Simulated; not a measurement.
O V, configuration [He] 2s2 (the NIST ground configuration).

All-electron calculation, scalar-relativistic Kohn-Sham, LB94 model potential, spin-polarised, spherical densities, finite nucleus; Fermi nuclear charge, rms radius 2.6991 fm. Program: a radial shooting solver on a logarithmic mesh with Libxc functionals.

Energy parts (eV):
| part | energy |
|---|---|
| kinetic | 1862.927 |
| electron-nucleus | -4019.013 |
| Hartree | 459.474 |
(The LB94 potential has no energy functional, so no total or exchange-correlation energy is given.)

Orbitals (lengths in bohr, moments of r in powers of bohr):
| orbital | occ. | eigenvalue (eV) | <1/r> | <r^4> |
|---|---|---|---|---|
| 1s | 2 | -651.6026 | 7.668 | 0.007022 |
| 2s | 2 | -111.3832 | 1.563 | 1.791 |
| 2p | 0 | -99.5514 | 1.541 | 1.450 |
| 3s | 0 | -44.3898 | 0.6479 | 50.44 |
| 3d | 0 | -38.2840 | 0.5785 | 35.74 |

The highest occupied level is 2s at -111.38 eV. The electron density at the nucleus is 330.4 e/bohr^3 (large components only).

Time and hardware: the calculation behind this took 0.68 s on one thread (processor not recorded).
